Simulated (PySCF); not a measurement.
Br$_{3}$Sn, charge +1, singlet, geometry from GFN2-xTB (such geometries of metal compounds can be far from the true shape) (core potentials on Sn), with bond 2-1 at 1.3 times its length.

Input for PySCF:
```python
from pyscf import gto, scf, dft

mol = gto.Mole()
mol.atom = '''
    Sn   -0.000000    0.000000    0.000000
    Br   -2.592296   -2.011660   -0.244960
    Br   -0.049039    2.269519   -1.119489
    Br    2.043113   -0.722089    1.307920
'''
mol.basis = 'def2-sv(p)'
mol.ecp = {'Sn': 'def2-sv(p)'}
mol.charge = 1
mol.spin = 0
mol.verbose = 4
mol.build()

mf = dft.RKS(mol)
mf.xc = 'm062x'
mf = mf.density_fit(auxbasis='def2-universal-jkfit')
mf.kernel()
```

Problem. Estimate the total energy that DF-M062X/def2-SV(P) in PySCF returns for this input.

Solution. -7935.6233 Eh

Problem. What HOMO energy does DF-M062X/def2-SV(P) give?

Solution. -14.13 eV

Problem. Predict the nuclear repulsion energy from DF-M062X/def2-SV(P).

Solution. 850.1048 Eh

Problem. Predict the number of basis functions from DF-M062X/def2-SV(P).

Solution. 122
